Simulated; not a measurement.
Computed with an electronic-structure code on PBE0-D4/def2-TZVP structures; ΔE is electronic, products minus reactants. CBS: MP2 limit from def2 TZ/QZ plus the TZ coupled-cluster correction, frozen cores. DFT in def2-TZVPP. B3LYP here is the variant with VWN-RPA as its local correlation; programs differ in this. For Ga outer-core shells are correlated without core-valence functions, which leaves a few kJ/mol of doubt a bond. Scalar relativity is left out up to krypton. One conformer a species, not always the lowest. Close contacts that the SMILES don't draw, and that count in the energies: Ga···O 2.22 Å in `CO[CH2][AlH][GaH2]`.

`CO[CH2][AlH][GaH2]` + `C=N[SiH](O)F` → `CO[CH2][AlH][F]` + `C=N[SiH](O)[GaH2]`  (redistribution)

`CO[CH2][AlH][GaH2]`:

Z-matrix (Å, degrees):
```
C
O 1 1.412
H 1 1.090 2 107.7
H 1 1.095 2 110.1 3 -119.4
H 1 1.096 2 110.6 3 119.7
C 2 1.450 1 115.6 3 178.7
Ga 2 2.220 1 129.2 3 -32.3
Al 6 2.010 2 98.1 1 165.3
H 6 1.100 2 108.9 1 47.4
H 6 1.097 2 108.8 1 -69.0
H 7 1.585 2 100.9 1 -42.1
H 7 1.579 2 101.7 1 77.7
H 8 1.593 6 121.8 2 172.9
```

`C=N[SiH](O)F`:

```xyz
9

C    -0.261   -1.461    0.854
N     0.215   -0.298    0.789
Si   -0.181    0.907   -0.379
O     1.194    1.425   -1.077
F    -1.130    0.336   -1.528
H    -1.009   -1.861    0.154
H     0.065   -2.148    1.644
H    -0.911    2.011    0.263
H     2.017    1.090   -0.720
```

`CO[CH2][AlH][F]`:

Cartesian coordinates in Å:
```
C 0.394 -1.540 0.197
O -0.815 -0.860 0.349
C -0.867 0.306 -0.460
Al 0.269 1.743 0.283
F 0.424 3.139 -0.591
H 0.530 -1.899 -0.834
H 0.389 -2.393 0.876
H 1.259 -0.900 0.448
H -0.646 0.066 -1.511
H -1.911 0.645 -0.451
H 0.974 1.692 1.695
```

`C=N[SiH](O)[GaH2]`:

Cartesian coordinates in Å:
```
C -0.212 1.078 1.777
N 0.650 1.059 0.864
Si 0.795 -0.116 -0.420
O 1.043 0.712 -1.826
Ga -1.146 -1.501 -0.886
H -0.196 1.867 2.539
H -1.023 0.339 1.882
H 2.002 -0.907 -0.035
H 1.700 1.412 -1.796
H -2.484 -1.374 -0.059
H -1.128 -2.569 -2.041
```

CCSD(T)/CBS gives +4.5 kcal/mol.

Another level gave +1.0 kcal/mol. Which?
A. PBE/def2-TZVPP
B. CCSD(T)/def2-TZVPP
C. B3LYP-D4/def2-TZVPP
D. SCS-MP2/def2-TZVPP

A. PBE 1.0, CCSD(T)/def2-TZVPP 5.2, B3LYP-D4 2.3, SCS-MP2/def2-TZVPP 4.2 kcal/mol.

Largest T1 diagnostic among the species: 0.014.

The D4 term adds +1.0 kcal/mol with B3LYP and +0.5 kcal/mol with PBE0; it sums over pairs of atoms, weighted by their polarisabilities, and B3LYP, whose exchange is more repulsive, gets the larger term. From PBE to PBE0 (25 % exact exchange), in def2-TZVPP and without D4, ΔE moves by +1.9 kcal/mol.

CCSD(T)/CBS has its own doubt, a few kJ/mol and more with outer-core shells, so smaller differences from it don't rank the levels.

Wall times of runs on species here (9 to 13 atoms): PBE0-D4/def2-TZVPP single point (4 runs), 2.2 to 7 s each on 2 to 4 threads, plus one NVIDIA H100 GPU for one of the runs; B3LYP-D4/def2-TZVPP single point (4 runs), 3.2 to 11 s each on 2 to 4 threads, plus one NVIDIA H100 GPU for one of the runs; PBE0-D4/def2-TZVP relaxation (4 runs), 45 s to 6.6 min each on 2 to 4 threads, plus one NVIDIA H100 GPU for 2 of the runs; CCSD(T)/def2-TZVPP single point (4 runs), 7.5 s to 3.2 min each on 2 to 4 threads, plus one NVIDIA H100 GPU for 2 of the runs; PBE0-D4/def2-TZVP vibrational analysis (3 runs), 2.2 to 5.1 min each on 2 threads, plus one NVIDIA H100 GPU for 2 of the runs. They ran on various AMD EPYC, Arm Neoverse and Intel Xeon processors. The hosts and some GPUs were shared, so the times are rough. The program was a development build.
